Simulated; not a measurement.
```yaml
crystal:
  periodic: [false, false, false]
  atoms:
    - {symbol: B, position_ang: [1.323904, 2.201956, -1.058459]}
    - {symbol: O, position_ang: [0.361788, 1.821873, -0.216013]}
    - {symbol: Zn, position_ang: [-0.235922, 0.180261, 0.221806]}
    - {symbol: Si, position_ang: [-1.099366, -1.895579, 0.874774]}
    - {symbol: H, position_ang: [1.551690, 3.379910, -1.193979]}
    - {symbol: H, position_ang: [1.972688, 1.392244, -1.689318]}
    - {symbol: H, position_ang: [-2.527159, -2.019864, 0.475441]}
    - {symbol: H, position_ang: [-0.336975, -3.001199, 0.234839]}
    - {symbol: H, position_ang: [-1.010638, -2.059591, 2.350900]}
basis:
  gaussian: {orbitals: x2c-TZVPPall, fitting: {mean_field: cc-pVTZ-jkfit}}
hamiltonian: {xc: {name: B97M-V}}
accuracy: high
output: {forces: true}
```

```sh
$ dft run in.yaml --threads 4 --pin off --events-out ev --progress --plain --max-ram 10444MiB
```

Shortened log:

```
Functional definition: B97M-V
Error: <dir> the basis set cc-pVTZ-JKFIT has no functions for Zn
```

Hardware: 4 threads of an AMD EPYC 7R13 on a shared host. Wall time 0.2 s, peak host memory 0.42 GiB.
